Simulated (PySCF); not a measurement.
A PySCF script (with the pyscf-properties extension) for the NMR shieldings of `InChI=1S/C5H12Se/c1-4-6-5(2)3/h5H,4H2,1-3H3`, on a GFN2-xTB geometry:

```python
import basis_set_exchange as bse
import numpy as np
from pyscf import gto, dft
from pyscf.prop import nmr

atoms = """
C     2.616479   -0.129023    0.282108
C     1.805217    0.904402   -0.473590
Se    0.484603    0.087675   -1.698063
C    -0.966182   -0.239914   -0.350893
C    -1.874425    0.972570   -0.259210
C    -1.727121   -1.499142   -0.724790
H     3.318199    0.365050    0.952520
H     1.971788   -0.775592    0.874735
H     3.177920   -0.751040   -0.411749
H     2.446783    1.522194   -1.102973
H     1.243877    1.551195    0.202621
H    -0.433197   -0.389064    0.593048
H    -2.389243    1.128577   -1.205114
H    -2.618945    0.824287    0.521859
H    -1.306612    1.871310   -0.025367
H    -2.489334   -1.708794    0.024542
H    -2.215180   -1.376716   -1.690494
H    -1.053387   -2.351659   -0.785605
"""
names = dict.fromkeys(["C", "Se", "H"], "pcSseg-1")
basis = {el: gto.basis.parse(bse.get_basis(n, elements=[el], fmt="nwchem")) for el, n in names.items()}
mol = gto.M(atom=atoms, basis=basis, charge=0, verbose=0)
mf = dft.RKS(mol, xc="PBE0")
mf.grids.level = 2
mf.grids.alignment = dft.numint.BLKSIZE   # the property module wants whole blocks of grid points
mf.conv_tol = 1e-9
mf.kernel()

calc = nmr.RKS(mf)   # GIAO
C = mf.mo_coeff
Co = C[:, mf.mo_occ > 0]
resp = mf.gen_response(singlet=True, hermi=2)
def vind(x):   # induced exchange potential for any number of trial vectors
    d = np.einsum("pi,xij,qj->xpq", C, 2 * x.reshape(-1, C.shape[1], Co.shape[1]), Co, optimize=True)
    return np.einsum("xpq,pi,qj->xij", resp(d - d.transpose(0, 2, 1)), C, Co, optimize=True).ravel()
mo1, _ = nmr.rhf.solve_mo1(calc, with_cphf=vind)
sigma = calc.kernel(mo1)
for i, s in enumerate(sigma):   # ppm
    w = np.linalg.eigvalsh((s + s.T) / 2)
    print("%2d %-2s iso %8.1f  s11 %8.1f  s22 %8.1f  s33 %8.1f" % (i, mol.atom_pure_symbol(i), w.mean(), *w))
```

**Question.** Give the expected output.

**Answer.** 
```
 0 C  iso    166.3  s11    144.9  s22    167.1  s33    187.1
 1 C  iso    155.4  s11    142.4  s22    150.1  s33    173.9
 2 Se iso   1363.6  s11    947.4  s22   1357.6  s33   1785.8
 3 C  iso    141.3  s11    116.4  s22    141.4  s33    166.2
 4 C  iso    157.8  s11    135.2  s22    155.0  s33    183.2
 5 C  iso    160.4  s11    138.8  s22    156.5  s33    186.0
 6 H  iso     30.2  s11     24.8  s22     27.0  s33     38.9
 7 H  iso     30.3  s11     25.3  s22     30.7  s33     34.9
 8 H  iso     30.3  s11     26.0  s22     28.5  s33     36.4
 9 H  iso     29.3  s11     22.5  s22     28.0  s33     37.4
10 H  iso     29.2  s11     22.9  s22     29.4  s33     35.4
11 H  iso     29.1  s11     24.5  s22     29.3  s33     33.4
12 H  iso     30.3  s11     26.9  s22     28.4  s33     35.6
13 H  iso     30.3  s11     25.5  s22     27.2  s33     38.3
14 H  iso     29.9  s11     24.7  s22     29.4  s33     35.6
15 H  iso     30.3  s11     25.7  s22     27.2  s33     38.0
16 H  iso     30.5  s11     26.7  s22     28.6  s33     36.1
17 H  iso     30.0  s11     24.7  s22     28.9  s33     36.4
```

These numbers come from an equivalent density-fitted implementation of the same equations, which agrees with the script to about 0.01 ppm for H and up to a few tenths of a ppm for heavy atoms, so last digits may differ.

Relativistic effects, spin–orbit coupling among them, are left out; they matter for Se and for the light atoms bonded to it.

Size and cost of the density-fitted run: 186 basis functions, 59 s wall time on 1 thread of an AMD EPYC 7R43 64-Core, shared host; peak memory 0.82 GiB.
